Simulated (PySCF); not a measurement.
Here is a job for PySCF.
```python
from pyscf import gto, scf, dft

mol = gto.Mole()
mol.atom = '''
    F    -1.35271688    0.00082784    1.12268403
    C    -0.70852094   -0.02613901    0.02292277
    F    -1.41862743   -0.10306927   -1.03302276
    C     0.70852094    0.02613901   -0.02292277
    F     1.35271688   -0.00082784   -1.12268403
    F     1.41862743    0.10306927    1.03302276
'''
mol.basis = 'sto-3g'
mol.charge = 1
mol.spin = 1
mol.verbose = 4
mol.build()

mf = dft.UKS(mol)
mf.xc = 'tpss'
mf.kernel()
mf.analyze()
```

Q: What is the computed HOMO energy (TPSS/STO-3G run with PySCF)?

A: -10.74 eV

Q: Estimate the <S^2> that TPSS/STO-3G returns for this input.

A: 0.750

Q: Give the nuclear repulsion energy at the level TPSS/STO-3G.

A: 246.5376 Eh

Q: Give the number of basis functions at the level TPSS/STO-3G.

A: 30

Q: What is the computed total energy (TPSS/STO-3G)?

A: -468.6429 Eh

These values belong to the state on which the SCF converged, which isn't shown to be the lowest.
